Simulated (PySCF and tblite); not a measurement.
Results of a calculation; reference values are marked as such.
C₇H₈N₂, numbered as in [CH2:1]=[CH:2][N:3]1[CH:4]=[C:5]([C:6]#[N:7])[CH2:8][CH2:9]1.

Geometries GFN2-xTB; weights from B3LYP-D3(BJ)/pcSseg-1 (IEF-PCM, tetrahydrofuran) energies and GFN2-xTB thermal corrections, with symmetry numbers and mirror pairs. Conformers within 2.5 kcal/mol (GFN2-xTB free energy) were kept, 4 at most. Codes: tblite and PySCF.

Torsions listed: C1–C2–N3–C9. The 5-ring runs over atoms 3–4–5–8–9.

```json
{"conformer": "1", "shape": "5-ring flat; 180°", "symmetry": "Cs", "E(GFN2) kcal/mol": "1.41"}
{"conformer": "2", "shape": "5-ring flat; 0°", "symmetry": "Cs", "E(GFN2) kcal/mol": "0.00"}
```

Which of these conformers is the most populated at 298.15 K, and with what share?

Conformer 2, about 99 %.

Give the DFT energies and free energies relative to the lowest, and all weights.


```
conformer              shape  E(DFT) kcal/mol  G(298.15 K) kcal/mol  weight %
        1  5-ring flat; 180°             2.91                  2.59       1.3
        2    5-ring flat; 0°             0.00                  0.00      98.7
```

How does its share change from 250 K to 350 K?

From 99 % to 98 %; the mixing entropy goes from 0.06 to 0.23 cal/(mol K).

Time and hardware: the calculation behind this (17 atoms in its input) took 51 s (wall time) on one thread of Intel Xeon Platinum 8581C. The host was shared, so the time is rough.
